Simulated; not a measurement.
Values are calculated unless marked as measured or tabulated.
At13+, 72 electrons, occupied as [Kr] 4d10 4f14 5s2 5p(1/2: 2, 3/2: 3) 5d(3/2: 4, 5/2: 1) (not the ground configuration).

Level of theory: Dirac Kohn-Sham, relativistic LDA (MacDonald-Vosko exchange, VWN5 correlation), spin-unpolarised, spherical densities, finite nucleus; Fermi nuclear charge, rms radius 5.5391 fm (a radial shooting solver on a logarithmic mesh with Libxc functionals).

Energy parts (hartree):
total: -22802.5628
kinetic: 26774.8244
electron-nucleus: -57312.9097
Hartree: 8078.8566
exchange-correlation: -343.3341

Orbitals (lengths in bohr, moments of r in powers of bohr; <r^-3> diverges for s and p1/2; r(max) is where P^2 peaks):
| orbital | occ. | eigenvalue (hartree) | r(max) | <r> | <r^-3> | small-component weight |
|---|---|---|---|---|---|---|
| 1s1/2 | 2 | -3498.591 | 0.009354 | 0.01537 | - | 1.05e-01 |
| 2s1/2 | 2 | -641.7311 | 0.05482 | 0.06387 | - | 2.45e-02 |
| 2p1/2 | 2 | -618.2023 | 0.03982 | 0.05218 | - | 2.46e-02 |
| 2p3/2 | 4 | -524.0394 | 0.04785 | 0.06143 | 26310 | 2.14e-02 |
| 3s1/2 | 2 | -163.2903 | 0.1542 | 0.1659 | - | 8.30e-03 |
| 3p1/2 | 2 | -152.4981 | 0.1432 | 0.1564 | - | 8.25e-03 |
| 3p3/2 | 4 | -131.2348 | 0.1594 | 0.1732 | 6314 | 7.33e-03 |
| 3d3/2 | 4 | -113.4742 | 0.1232 | 0.1500 | 1117 | 7.23e-03 |
| 3d5/2 | 6 | -108.9718 | 0.1276 | 0.1550 | 897.9 | 6.98e-03 |
| 4s1/2 | 2 | -45.04786 | 0.3449 | 0.3639 | - | 2.92e-03 |
| 4p1/2 | 2 | -40.28282 | 0.3415 | 0.3637 | - | 2.82e-03 |
| 4p3/2 | 4 | -34.94172 | 0.3738 | 0.3984 | 1595 | 2.46e-03 |
| 4d3/2 | 4 | -27.15465 | 0.3631 | 0.3992 | 259.6 | 2.27e-03 |
| 4d5/2 | 6 | -26.14936 | 0.3727 | 0.4100 | 203.6 | 2.18e-03 |
| 4f5/2 | 6 | -15.94203 | 0.3238 | 0.4105 | 47.25 | 1.84e-03 |
| 4f7/2 | 8 | -15.69927 | 0.3282 | 0.4161 | 44.65 | 1.80e-03 |
| 5s1/2 | 2 | -15.06477 | 0.7291 | 0.7676 | - | 9.01e-04 |
| 5p1/2 | 2 | -13.28221 | 0.7546 | 0.8012 | - | 8.26e-04 |
| 5p3/2 | 3 | -12.05009 | 0.8212 | 0.8690 | 372.1 | 7.26e-04 |
| 5d3/2 | 4 | -9.33998 | 0.8949 | 0.9632 | 52.06 | 5.91e-04 |
| 5d5/2 | 1 | -9.13964 | 0.9157 | 0.9839 | 41.06 | 5.71e-04 |

The highest occupied level is 5d5/2 at -248.70 eV. The density falls to 0.001 e/bohr^3 at r = 2.15 bohr.

The run behind this took 0.12 s of wall time on one thread (processor not recorded).
